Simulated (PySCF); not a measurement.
This PySCF input asks for the NMR shieldings of `C[CH2][GeH2][CH2]CC(N)=O`, C₅H₁₃GeNO; the geometry comes from GFN2-xTB.

```python
import basis_set_exchange as bse
import numpy as np
from pyscf import gto, dft
from pyscf.prop import nmr

atoms = """
C    -3.259678    0.810486   -0.208690
C    -2.795598   -0.595852   -0.563284
Ge   -1.057017   -1.057610    0.275724
C     0.415203    0.140711   -0.283631
C     1.757610   -0.254981    0.314278
C     2.874029    0.659202   -0.166766
N     4.076907    0.391452    0.400140
O     2.728411    1.544210   -0.976579
H    -2.541454    1.550274   -0.557162
H    -3.361354    0.917597    0.870087
H    -4.223474    1.028840   -0.666422
H    -3.547366   -1.323064   -0.252255
H    -2.695222   -0.688780   -1.646056
H    -0.686940   -2.487879   -0.046673
H    -1.178555   -1.025518    1.781589
H     0.496143    0.138539   -1.371714
H     0.186428    1.167777    0.004343
H     1.715715   -0.212956    1.405744
H     2.009718   -1.280751    0.031221
H     4.875087    0.943154    0.133477
H     4.202488   -0.347906    1.066920
"""
names = dict.fromkeys(["C", "Ge", "N", "O", "H"], "pcSseg-1")
basis = {el: gto.basis.parse(bse.get_basis(n, elements=[el], fmt="nwchem")) for el, n in names.items()}
mol = gto.M(atom=atoms, basis=basis, charge=0, verbose=0)
mf = dft.RKS(mol, xc="PBE0")
mf.grids.level = 2
mf.grids.alignment = dft.numint.BLKSIZE   # the property module wants whole blocks of grid points
mf.conv_tol = 1e-9
mf.kernel()

calc = nmr.RKS(mf)   # GIAO
C = mf.mo_coeff
Co = C[:, mf.mo_occ > 0]
resp = mf.gen_response(singlet=True, hermi=2)
def vind(x):   # induced exchange potential for any number of trial vectors
    d = np.einsum("pi,xij,qj->xpq", C, 2 * x.reshape(-1, C.shape[1], Co.shape[1]), Co, optimize=True)
    return np.einsum("xpq,pi,qj->xij", resp(d - d.transpose(0, 2, 1)), C, Co, optimize=True).ravel()
mo1, _ = nmr.rhf.solve_mo1(calc, with_cphf=vind)
sigma = calc.kernel(mo1)
for i, s in enumerate(sigma):   # ppm
    print("%2d %-2s %9.2f" % (i, mol.atom_pure_symbol(i), np.trace(s) / 3))
```

Q: What are the results?

A: 
```
 0 C     174.09
 1 C     177.55
 2 Ge   1456.30
 3 C     179.94
 4 C     154.58
 5 C      13.57
 6 N     155.02
 7 O     -82.26
 8 H      30.53
 9 H      30.65
10 H      30.22
11 H      30.74
12 H      30.70
13 H      27.88
14 H      28.03
15 H      30.55
16 H      30.45
17 H      29.71
18 H      29.63
19 H      27.14
20 H      27.04
```

These numbers come from an equivalent density-fitted implementation of the same equations, which agrees with the script to about 0.01 ppm for H and up to a few tenths of a ppm for heavy atoms, so last digits may differ.

Relativistic effects, spin–orbit coupling among them, are left out; they matter for Ge and for the light atoms bonded to it.

Size and cost of the density-fitted run: 225 basis functions, 92 s wall time on 1 thread of an Arm Neoverse N1, shared host; peak memory 1.1 GiB.
